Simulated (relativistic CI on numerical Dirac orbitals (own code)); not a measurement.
## What each ingredient does to the levels of Es⁶³⁺

Base calculation: Dirac-Coulomb-Breit CI, KLI orbitals optimised for each configuration, model QED, unscaled Slater integrals.

Configuration list (outside the closed core [Ar] 3d10): 4s2 4p6, 4s2 4p5 4d, 4s2 4p5 4f, 4s 4p6 4d, 4s 4p6 4f, 4s2 4p5 5s, 4p6 4d 4f, 4p6 4d2, 4p5 4d3, 4p5 4d2 4f, 4p5 4d2 5s, 4p6 4f2, 4p5 4d 4f2, 4p5 4f3, 4p5 4f2 5s. Double excitations out of closed p, d and f shells are left out; levels of such configurations are missing from the list, as are those of other unlisted configurations, and high levels can miss mixing partners.

Variants: (1) non-relativistic limit. Shifts of the energy above 4s2 4p6 1S_0, in eV, for the lowest level and the first level of each name with at least 55 % of one term (blank where a level changes its place among those of its configuration and J or its character, or is not in the variant):

```tsv
Level	Base	Δ(1)
4s2 4p6 1S_0	0.000	0.000
4s2 4p5 4d 3P°_0	240.198	-18.671
4s2 4p5 4d 3P°_1	249.307	-27.780
4s2 4p5 4d 3F°_4	335.191	-108.099
4s2 4p5 4d 3D°_3	347.190	-108.258
4s2 4p5 4d 1P°_1	374.145	
4s2 4p5 4f 3D_1	627.605	-107.599
4s2 4p5 4f 3D_2	636.654	-116.648
4s2 4p5 4f 3G_5	660.383	-139.369
4s2 4p5 4f 3F_4	670.808	
4s2 4p5 4f 1D_2	671.763	
4s2 4p5 4d 3F°_2	701.672	
4s 4p6 4d 3D_1	899.782	-517.956
4s 4p6 4d 3D_2	904.744	-522.917
```

At this charge energies of transitions that change n are usually good to better than 1 %, and those within a shell (Δn = 0) to a few per cent.

Ionisation energy from the two ground configurations alone: base 4455.75 eV. The NIST ASD value (theoretical) is 4456 eV.

LS names give the leading component of a level, which can be under half, so a name can repeat, a term be missing and a line seem to break the LS rules.

Of two timed runs behind this, the shorter took 0.68 s of wall time and the longer 1 s, on one thread of Intel Xeon 6975P-C (Granite Rapids). The hosts were shared, so the times are rough.
